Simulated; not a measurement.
Reactions of `[OH][Al]([SiH3])[Cl]`.

Gas-phase electronic energies from the program, PBE0-D4/def2-TZVP geometries. CCSD(T)/CBS is the MP2 limit (def2-TZVPP, def2-QZVPP) plus CCSD(T) − MP2 in def2-TZVPP, frozen cores. This one scheme is used for every species. DFT in def2-TZVPP. Elements past krypton have def2 core potentials. For Ge, Sn outer-core shells are correlated without core-valence functions, which leaves a few kJ/mol of doubt a bond. Scalar relativity is left out up to krypton. One conformer a species, not always the lowest. Close contacts that the SMILES don't draw, and that count in the energies: Cl···B 2.39 Å in `CBC(F)Cl`.

```json
{"reaction": "`[OH][Al]([SiH3])[Cl]` + `C=C(C)C=O` → `O=[CH][Al]([OH])[SiH3]` + `C=C(C)Cl`", "PBE-D4 (kJ/mol)": "246", "MP2/CBS(def2) (kJ/mol)": "264", "PBE0-D4 (kJ/mol)": "258"}
{"reaction": "`[OH][Al]([SiH3])[Cl]` + `C[CH](C)[GeH3]` → `[CH3][Al]([OH])[SiH3]` + `C[CH](Cl)[GeH3]`", "PBE-D4 (kJ/mol)": "174", "MP2/CBS(def2) (kJ/mol)": "192", "PBE0-D4 (kJ/mol)": "183"}
{"reaction": "`[OH][Al]([SiH3])[Cl]` + `CBC(O)F` → `[OH][Al]([OH])[SiH3]` + `CBC(F)Cl`", "PBE-D4 (kJ/mol)": "13", "MP2/CBS(def2) (kJ/mol)": "9", "PBE0-D4 (kJ/mol)": "19"}
{"reaction": "`[OH][Al]([SiH3])[Cl]` + `CN[SiH](N)F` → `N[SiH2][Al]([OH])[Cl]` + `CN[SiH2]F`", "PBE-D4 (kJ/mol)": "39", "MP2/CBS(def2) (kJ/mol)": "41", "PBE0-D4 (kJ/mol)": "43"}
{"reaction": "`[OH][Al]([SiH3])[Cl]` + `SC1=CC1` → `[SiH3]C1=CC1` + `[OH][Al]([SH])[Cl]`", "PBE-D4 (kJ/mol)": "-125", "MP2/CBS(def2) (kJ/mol)": "-161", "PBE0-D4 (kJ/mol)": "-135"}
{"reaction": "`[OH][Al]([SiH3])[Cl]` + H–F → `[OH][Al]([F])[SiH3]` + HCl", "PBE-D4 (kJ/mol)": "-18", "MP2/CBS(def2) (kJ/mol)": "-16", "PBE0-D4 (kJ/mol)": "-14"}
{"reaction": "`[OH][Al]([SiH3])[Cl]` + H–F → `[F][Al]([SiH3])[Cl]` + H₂O", "PBE-D4 (kJ/mol)": "-43", "MP2/CBS(def2) (kJ/mol)": "-43", "PBE0-D4 (kJ/mol)": "-42"}
{"reaction": "`[OH][Al]([SiH3])[Cl]` + H₂O → `[OH][Al]([OH])[Cl]` + SiH₄", "PBE-D4 (kJ/mol)": "-101", "MP2/CBS(def2) (kJ/mol)": "-128", "PBE0-D4 (kJ/mol)": "-105"}
{"reaction": "`[OH][Al]([SiH3])[Cl]` + `[SnH4]` → `[SiH3][Al]([Cl])[SnH3]` + H₂O", "PBE-D4 (kJ/mol)": "83", "MP2/CBS(def2) (kJ/mol)": "92", "PBE0-D4 (kJ/mol)": "86"}
{"reaction": "`[OH][Al]([SiH3])[Cl]` + H₂ → `[OH][AlH][Cl]` + SiH₄", "PBE-D4 (kJ/mol)": "4", "MP2/CBS(def2) (kJ/mol)": "-12", "PBE0-D4 (kJ/mol)": "-2"}
```

(1) Give the CCSD(T)/CBS values in the same order. (Estimate.)

Largest T1 diagnostic: 0.016, for `O=[CH][Al]([OH])[SiH3]`.

Answers

(1) The program gave: 257, 188, 15, 43, -153, -19, -44, -119, 91, -10 kJ/mol.

Wall times of runs on species here (2 to 14 atoms): PBE-D4/def2-TZVPP single point (27 runs), 0.1 to 7 s each on 2 to 4 threads; PBE0-D4/def2-TZVPP single point (27 runs), 0.05 to 10 s each on 2 to 4 threads; CCSD(T)/def2-QZVPP single point (8 runs), 0.15 s to 3.2 min each on 2 threads, plus one NVIDIA H100 GPU for 2 of the runs; PBE0-D4/def2-TZVP relaxation (27 runs), 0.15 to 85 s each on 2 to 4 threads; CCSD(T)/def2-TZVPP single point (27 runs), 0.1 s to 4.5 min each on 2 to 4 threads, plus one NVIDIA H100 GPU for 3 of the runs; PBE0-D4/def2-TZVP vibrational analysis (23 runs), 0.15 s to 12 min each on 2 to 4 threads. They ran on various AMD EPYC, Arm Neoverse and Intel Xeon processors (where recorded). Some hosts and some GPUs were shared, so the times are rough. The program was a development build.
